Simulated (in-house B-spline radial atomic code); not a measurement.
The astatine ion At⁺ is squeezed into an impenetrable sphere of radius R (the orbitals vanish at R). Computed with a B-spline radial code for spherical atoms: Dirac-Hartree-Fock, average of configuration, Fermi nucleus of rms radius 5.53912 fm.

Energies in eV above the free ion in [Xe] 4f14 5d10 6s2 6p4:

```tsv
R (bohr)	highest level (eV)	[Xe] 4f14 5d10 6s2 6p4	[Xe] 4f14 5d9 5f1 6s2 6p4	[Kr] 4d10 4f14 5s2 5p5 5d10 6s2 6p4 6d1
7.68	-17.3	0.01911	54.07	138.1
6.4	-17.2	0.1835	55.47	138.9
5.02	-16.2	1.928	59.04	142.6
4.16	-13.5	8.237	66.99	152.1
3.59	-8.93	22.02	82.51	170.8
3.04	1.46	59.53	123	218.9
2.41	35.3	210.1	281.1	401.7
2.2	59.8	335.2	410.6	548.9
1.86	134	764.9	851.7	1042
1.5	317	2059	2168	2483
```

Problem. Does [Xe] 4f14 5d9 5f1 6s2 6p4 fall below [Xe] 4f14 5d10 6s2 6p4 under compression?

Solution. No, it stays above over the whole range.

Problem. Does [Kr] 4d10 4f14 5s2 5p5 5d10 6s2 6p4 6d1 fall below [Xe] 4f14 5d10 6s2 6p4 under compression?

Solution. No, it stays above over the whole range.

The highest level is first positive in the row R = 3.04 bohr, pushed up by confinement above the zero of the free ion's potential. Each configuration is held fixed and needn't be the lowest in the sphere.

Cost: 31 timed runs behind this took 1.3 to 3.4 s of wall time each (median 1.9 s), on one thread (processor not recorded).
